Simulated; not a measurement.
The copper ion Cu7+, configuration [Ar] 3d(3/2: 3, 5/2: 1).

Calculated with a radial shooting solver on a logarithmic mesh with Libxc functionals: Dirac Kohn-Sham, PBE, spin-unpolarised, spherical densities, finite nucleus; Fermi nuclear charge, rms radius 3.8823 fm.

Energy parts (hartree):
| part | energy |
|---|---|
| total | -1638.17338 |
| kinetic | 1667.30103 |
| electron-nucleus | -3818.13552 |
| Hartree | 575.09443 |
| exchange-correlation | -62.43333 |

Orbitals (lengths in bohr, moments of r in powers of bohr):
| orbital | occ. | eigenvalue (hartree) | <r^4> | small-component weight |
|---|---|---|---|---|
| 1s1/2 | 2 | -331.1388 | 0.00003441 | 1.09e-02 |
| 2s1/2 | 2 | -45.13347 | 0.007366 | 2.07e-03 |
| 2p1/2 | 2 | -40.28376 | 0.005303 | 2.05e-03 |
| 2p3/2 | 4 | -39.53140 | 0.005593 | 2.02e-03 |
| 3s1/2 | 2 | -9.75122 | 0.4209 | 5.12e-04 |
| 3p1/2 | 2 | -8.20879 | 0.4818 | 4.75e-04 |
| 3p3/2 | 4 | -8.09700 | 0.5027 | 4.67e-04 |
| 3d3/2 | 3 | -5.53839 | 0.6577 | 3.84e-04 |
| 3d5/2 | 1 | -5.52147 | 0.6654 | 3.82e-04 |

The highest occupied level is 3d5/2 at -150.25 eV. For comparison, the ionisation energy in NIST's Atomic Spectra Database is 166 eV (theoretical). In exact Kohn-Sham theory the highest level is minus the ionisation energy, but local and semilocal functionals leave it too shallow, through self-interaction and a potential that decays too fast; potentials with the right tail come closer. Summed over all electrons, <r^2> = 7.141 bohr^2, which gives a Langevin (diamagnetic) susceptibility term of -5.66 x 10^-6 cm^3/mol.

Beside tabulated values, note that spin-unpolarised runs miss the spin-polarisation part of the exchange energy of open shells.

Time and hardware: the calculation behind this needed 0.06 s of wall time on one thread (processor not recorded).
